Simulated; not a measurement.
All-electron atom: Po+ in [Xe] 4f14 5d10 6s1.5 6p3 5f0.5 (fractional occupations, a model configuration).

All-electron calculation, scalar-relativistic Kohn-Sham, PBE, spin-unpolarised, spherical densities, finite nucleus; Fermi nuclear charge, rms radius 5.5628 fm. Program: a radial shooting solver on a logarithmic mesh with Libxc functionals.

Energy parts (hartree):
| part | energy |
|---|---|
| total | -22184.6457 |
| kinetic | 25233.4287 |
| electron-nucleus | -55465.6913 |
| Hartree | 8449.9021 |
| exchange-correlation | -402.2853 |

Orbitals (lengths in bohr, moments of r in powers of bohr; r(90%) holds 90 % of the orbital's charge):
| orbital | occ. | eigenvalue (hartree) | <1/r> | <r> | r(90%) |
|---|---|---|---|---|---|
| 1s | 2 | -3425.893 | 105.2 | 0.01554 | 0.0285 |
| 2s | 2 | -618.7542 | 24.73 | 0.06539 | 0.102 |
| 2p | 6 | -528.0976 | 21.54 | 0.05968 | 0.0974 |
| 3s | 2 | -150.5293 | 9.161 | 0.1687 | 0.248 |
| 3p | 6 | -124.7049 | 8.241 | 0.1711 | 0.256 |
| 3d | 10 | -99.10850 | 7.718 | 0.1551 | 0.240 |
| 4s | 2 | -35.36280 | 3.958 | 0.3701 | 0.530 |
| 4p | 6 | -26.89887 | 3.546 | 0.3954 | 0.572 |
| 4d | 10 | -17.33024 | 3.193 | 0.4143 | 0.615 |
| 4f | 14 | -6.82687 | 2.814 | 0.4290 | 0.677 |
| 5s | 2 | -6.77332 | 1.692 | 0.8094 | 1.15 |
| 5p | 6 | -4.36375 | 1.454 | 0.9203 | 1.32 |
| 5d | 10 | -1.67752 | 1.122 | 1.168 | 1.74 |
| 6s | 1.5 | -1.03667 | 0.6473 | 1.987 | 2.86 |
| 6p | 3 | -0.57748 | 0.4987 | 2.535 | 3.70 |
| 5f | 0.5 | -0.07594 | 0.1286 | 9.315 | 13.8 |

The highest occupied level is 5f at -2.067 eV. The electron density at the nucleus is 3.487e+06 e/bohr^3 (large components only). The density falls to 0.001 e/bohr^3 at r = 4.29 bohr.

Cost: the run behind this took 0.23 s of wall time on one thread (processor not recorded).
